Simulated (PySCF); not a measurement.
A calculated (M06-L, PySCF 2.14, cc-pVDZ-X2C, scalar relativity by spin-free X2C-1e) atom or ion has these occupied shells.

```
shell  electrons  orbital energy (eV)  rms radius, mean of both spins (bohr)
   1s          2            -152806.4                                 0.0127
   2s          2             -29947.3                                 0.0517
   2p          6             -24054.9                                 0.0504
   3s          2              -7866.7                                  0.133
   3p          6              -6257.7                                  0.140
   3d         10              -4967.9                                  0.130
   4s          2              -2159.7                                  0.282
   4p          6              -1631.0                                  0.308
   4d         10              -1143.0                                  0.323
   4f         14              -679.57                                  0.312
   5s          2              -524.41                                  0.570
   5p          6              -354.27                                  0.645
   5d         10              -186.25                                  0.748
   6s          2              -95.163                                   1.25
   6p          6              -55.415                                   1.57
   5f         14              -37.238                                   1.07
```

Q: Name the element and its charge.

A: Lr³⁺ (lawrencium, charge +3), in [Rn] 5f14, closed-shell 1S.
